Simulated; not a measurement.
Species: Tb II. Configuration: [Kr] 4d10 4f9 5s2 5p5.75 6s1 7s0.25 (fractional occupations, a model configuration).

Calculated with a radial shooting solver on a logarithmic mesh with Libxc functionals: Dirac Kohn-Sham, PBEsol, spin-unpolarised, spherical densities, finite nucleus; open shells fill j = l - 1/2 first; Fermi nuclear charge, rms radius 5.06 fm.

Energy parts (eV):
| part | energy |
|---|---|
| total | -318742.94 |
| kinetic | 348514.44 |
| electron-nucleus | -784214.96 |
| Hartree | 123842.87 |
| exchange-correlation | -6885.30 |

Orbitals (lengths in bohr, moments of r in powers of bohr; r(90%) holds 90 % of the orbital's charge):
1s1/2: occ. 2; eigenvalue (eV) -51782.47; r(90%) 0.0389
2s1/2: occ. 2; eigenvalue (eV) -8586.792; r(90%) 0.142
2p1/2: occ. 2; eigenvalue (eV) -8162.050; r(90%) 0.125
2p3/2: occ. 4; eigenvalue (eV) -7415.933; r(90%) 0.134
3s1/2: occ. 2; eigenvalue (eV) -1910.448; r(90%) 0.351
3p1/2: occ. 2; eigenvalue (eV) -1725.496; r(90%) 0.344
3p3/2: occ. 4; eigenvalue (eV) -1571.497; r(90%) 0.362
3d3/2: occ. 4; eigenvalue (eV) -1252.309; r(90%) 0.334
3d5/2: occ. 6; eigenvalue (eV) -1218.696; r(90%) 0.340
4s1/2: occ. 2; eigenvalue (eV) -384.7065; r(90%) 0.779
4p1/2: occ. 2; eigenvalue (eV) -312.2471; r(90%) 0.805
4p3/2: occ. 4; eigenvalue (eV) -277.9222; r(90%) 0.849
4d3/2: occ. 4; eigenvalue (eV) -158.5173; r(90%) 0.930
4d5/2: occ. 6; eigenvalue (eV) -152.3213; r(90%) 0.946
5s1/2: occ. 2; eigenvalue (eV) -55.8953; r(90%) 1.91
5p1/2: occ. 2; eigenvalue (eV) -36.3435; r(90%) 2.19
5p3/2: occ. 3.75; eigenvalue (eV) -31.8930; r(90%) 2.34
4f5/2: occ. 6; eigenvalue (eV) -11.8125; r(90%) 1.55
4f7/2: occ. 3; eigenvalue (eV) -11.0256; r(90%) 1.59
6s1/2: occ. 1; eigenvalue (eV) -9.6625; r(90%) 5.28
6p1/2: occ. 0; eigenvalue (eV) -6.3438; r(90%) 6.66
6p3/2: occ. 0; eigenvalue (eV) -5.9283; r(90%) 7.05
7s1/2: occ. 0.25; eigenvalue (eV) -3.4291; r(90%) 11.8

The highest occupied level is 7s1/2 at -3.429 eV. The configuration is held as typed, so some empty levels lie below it. Summed over all electrons, <r^2> = 72.63 bohr^2, which gives a Langevin (diamagnetic) susceptibility term of -57.5 x 10^-6 cm^3/mol.

Cost: the run behind this took 0.26 s (wall time) on one thread (processor not recorded).
